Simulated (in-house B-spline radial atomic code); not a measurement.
**The americium ion Am⁸⁺: [Xe] 4f14 5d10 (5f5/2)2 6s2 (6p1/2)1 (6p3/2)4 (an excited or competing configuration)**

Level of theory: Dirac-Hartree-Fock, average of the jj configuration, Fermi nucleus of rms radius 5.9048 fm; calculated with a radial B-spline atomic code at the basis-set limit.

Z_r = [3n² - l(l+1)]/(2<r>); Z_e = n√(-2ε); the last column is Slater's effective charge. Values are occupation-weighted means over j. An effective charge above Z reflects the relativistic contraction of the inner shells.

```
shell  electrons   ε (eV)  <r> (bohr)     Z_r    Z_e  Slater
   1s          2  -126030     0.01302  115.25  96.25   94.70
   2s          2   -24124     0.05377  111.58  84.22   90.85
   2p          6   -20269     0.05047   99.07  77.19   90.85
   3s          2  -6333.9      0.1401   96.37  64.73   83.75
   3p          6  -5240.3      0.1441   86.74  58.88   83.75
   3d         10  -4153.4       0.133   78.95  52.42   73.85
   4s          2  -1782.8      0.3035   79.07  45.79   67.25
   4p          6  -1415.1      0.3254   70.69  40.79   67.25
   4d         10  -1005.3      0.3394   61.88  34.38   55.85
   4f         14  -601.85      0.3334   53.99  26.60   44.45
   5s          2  -510.32      0.6275   59.76  30.62   37.35
   5p          6  -389.21      0.6979   52.30  26.74   37.35
   5d         10  -245.84      0.8075   42.73  21.25   23.85
   6s          2  -167.35       1.291   41.81  21.04   15.90
   6p          5  -127.75       1.496   35.43  18.39   15.90
   5f          2   -123.5       1.034   30.47  15.06   16.65
```

The least bound orbital is 5f5/2 at -123.5 eV, while the most diffuse is 6p3/2 (<r> = 1.526 bohr against 1.034 bohr): energy order and size order differ.

For the 1s electron the small component carries 13.7 % of the norm, the zero-frequency Breit interaction raises the level by 572.1 eV, self-energy by 399.4 eV, and vacuum polarisation lowers it by 104.4 eV.

The calculation behind this took 1.1 s (wall time) on one thread (processor not recorded).
